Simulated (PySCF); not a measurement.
NICS in isomers of C8H10N2.

Definitions: NICS(0) = −σiso at the ring centroid; NICS(1) = −σiso and NICS(1)zz = −σzz at ±1 Å along the ring normal z. Level: GIAO PBE0/pcSseg-1 (PySCF, non-relativistic, gas phase) on the GFN2-xTB geometries, one conformer each. Atom numbers follow the mapped SMILES.

Question: Order these rings by mean NICS(1)zz, lowest (most negative) first (ppm).
A. ring C5–C6–C7–C8–C12 in `[H]/[N:2]=[CH:3]\[C@@H:4]1[C@H:5]2[CH:6]=[CH:7][C@@H:8](/[CH:9]=[N:10]/[H])[C@@H:12]12`
B. ring C3–C4–N5–N6–C7 in `[CH2:1]=[CH:2][c:3]1[cH:4][n:5][nH:6][c:7]1[CH:8]1[CH2:9][CH2:10]1`
C. ring C5–C6–C7–C8–N9–C10 in `[H]/[N:3]=[C:2](\[CH3:1])[CH2:4][c:5]1[cH:6][cH:7][cH:8][n:9][cH:10]1`
D. ring C3–C4–C5–N7–N8–C9 in `[CH2:1]=[CH:2][c:3]1[cH:4][c:5]([CH3:6])[n:7][n:8][c:9]1[CH3:10]`

Answer: C (-28.4), B (-27.2), D (-25.3), A (-3.0).

```csv
SMILES,ring,NICS(0),NICS(1),NICS(1)zz,HOMA,rms pucker (Å),ring atoms with four or more neighbours
[H]/N=C(\C)Cc1cccnc1,6-membered ring with N; formal bonds all aromatic,-7.2,-11.1,-28.4,0.99,0.00,0
C=Cc1cn[nH]c1C1CC1,5-membered ring with 2 N; formal bonds all aromatic,-12.0,-11.1,-27.2,0.94,0.00,0
C=Cc1cc(C)nnc1C,6-membered ring with 2 N; formal bonds all aromatic,-5.2,-10.8,-25.3,0.96,0.01,0
[H]/N=C\[C@@H]1[C@H]2C=C[C@@H](/C=N/[H])[C@H]21,"5-membered carbocycle; formal bonds 1 double, 4 single",-5.6,-4.6,-3.0,–,0.02,3
```

NICS(0) gives another order. The isotropic NICS(1) ties some rings at the printed digit and otherwise keeps the order. HOMA uses Krygowski's 1993 parameters; it is left out where a ring has a four-coordinate atom, a triple bond, no multiple bond or a kind of bond without parameters. NICS(1) and NICS(1)zz are means over the two faces.

Time and hardware: 4 timed runs behind this (PBE0/pcSseg-1 NMR shielding; inputs of 20 atoms) took 69 s to 3.4 min of wall time each, on one thread of Intel Xeon at 2.5 GHz (where recorded). Some hosts were shared with other jobs.
